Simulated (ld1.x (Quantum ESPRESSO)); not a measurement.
Pseudopotential generation for Bk: PAW, PBE, fully relativistic.

* Element: Bk (Z = 97)
* Generator: ld1.x (Quantum ESPRESSO) 7.5
* Type: PAW
* Functional: PBE
* Relativity: fully relativistic
* Frozen core: [Xe] 4f14 5d10
* Valence charge: 19
* Reference configuration: 5f8.5 6s2 6p6 6d0.5 7s2 7p0
* Partial waves: 6s (bound): rcut 1.70, rcutus 1.85 bohr; 7s (bound): rcut 1.70, rcutus 1.85 bohr; 6p (bound): rcut 2.20, rcutus 2.80 bohr; 7p (bound, empty): rcut 2.20, rcutus 2.80 bohr; 6d (bound): rcut 2.70, rcutus 3.25 bohr; 6d channel at 0.75 Ry: rcut 2.70, rcutus 3.25 bohr; 5f (bound): rcut 0.75, rcutus 0.90 bohr; 5f channel at 0.05 Ry: rcut 0.75, rcutus 0.90 bohr
* Local potential: all-electron potential smoothed inside 2.85 bohr (lloc = -1)
* Core correction: a·sin(br)/r model core, default radius (core density twice the valence density)
* Augmentation charge: PSQ, inside the norm-conserving radii

Open shells are filled in proportion to 2j + 1 (rel_dist='average').

Poles of the logarithmic derivatives, all-electron (AE) and pseudo (PS). p1/2: poles at -2.5, 1.6 (AE) and -2.5, 1.4, 4.6 (PS) Ry. p3/2: poles at -1.6, 2.3 (AE) and -1.6, 1.4, 4.9 (PS) Ry. d3/2: poles at 0.3, 4.1 (AE) and 0.3, 2.8 (PS) Ry. d5/2: poles at 0.4, 4.2 (AE) and 0.4, 3.0 (PS) Ry. f5/2: poles at -0.4, 2.6 (AE) and -0.4, 2.6 (PS) Ry. f7/2: poles at -0.3, 2.6 (AE) and -0.3, 2.7 (PS) Ry. Test radius 3.56 bohr.

- Configuration tests: test run stopped at test 6 of 7 (negative rho)
- Density cutoff estimated by the generator: 986 Ry

The ghost test of this file was not conclusive.

Run time: the run behind this needed 8.9 s of wall time on one thread (processor not recorded).
